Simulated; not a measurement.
All-electron atom: Cm16+ in [Hg].

All-electron calculation, scalar-relativistic Kohn-Sham, LDA (Slater exchange, VWN5 correlation), spin-polarised, spherical densities, finite nucleus; Fermi nuclear charge, rms radius 5.8153 fm. Program: a radial shooting solver on a logarithmic mesh with Libxc functionals.

Energy parts (Ry):
part                        energy
total                  -62224.9635
kinetic                 74463.8261
electron-nucleus      -156885.1956
Hartree                 21161.7499
exchange-correlation     -965.3440

Orbitals (lengths in bohr, moments of r in powers of bohr):
orbital  occ.  eigenvalue (Ry)       <r^4>      <r>
1s          2        -9475.103   1.561e-07  0.01281
2s          2        -1819.831  0.00002091  0.05375
2p          6        -1494.104  0.00001986  0.05066
3s          2        -482.8447   0.0007354   0.1388
3p          6        -393.3035   0.0009048   0.1439
3d         10        -320.3202   0.0007021   0.1312
4s          2        -142.6285     0.01448   0.2988
4p          6        -113.3636     0.02048   0.3235
4d         10        -85.60904     0.02524   0.3345
4f         14        -56.87908     0.02660   0.3259
5s          2        -49.08470      0.2316   0.6055
5p          6        -39.55506      0.3652   0.6761
5d         10        -29.84862      0.6085   0.7610
6s          2        -22.64178       2.780    1.141

The highest occupied level is 6s at -308.06 eV. For comparison, the ionisation energy in NIST's Atomic Spectra Database is 311 eV (theoretical). In exact Kohn-Sham theory the highest level is minus the ionisation energy, but local and semilocal functionals leave it too shallow, through self-interaction and a potential that decays too fast; potentials with the right tail come closer. The density falls to 0.001 e/bohr^3 at r = 2.14 bohr.

Beside tabulated values, note that scalar-relativistic runs lack spin-orbit coupling.

Time and hardware: the calculation behind this took 0.27 s on one thread (processor not recorded).
